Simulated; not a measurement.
Values are calculated unless marked as measured or tabulated.
Am17+, 78 electrons, occupied as [Xe] 4f14 5d10. Code: a radial shooting solver on a logarithmic mesh with Libxc functionals. Model: Dirac Kohn-Sham, PBE, spin-unpolarised, spherical densities, point nucleus.

Normalised radial functions P(r) = r R(r) (large component), r in bohr:

r          4f5/2
0.002309  0.0000
0.003472  0.0000
0.005179  0.0001
0.007726  0.0002
0.01162   0.0009
0.01733   0.0036
0.02586   0.0137
0.03858   0.0488
0.05801   0.1592
0.08654   0.4343
0.1291    0.9565
0.1942    1.5930
0.2896    1.8113
0.4321    1.2975
0.6446    0.5185
0.9694    0.0901
1.446     0.0051
2.157     0.0001

4f5/2: eigenvalue -770.34 eV, 0 radial nodes, <r> = 0.330 bohr, 90 % of the charge inside 0.508 bohr.

Time and hardware: the run behind this took 0.18 s of wall time on one thread (processor not recorded).
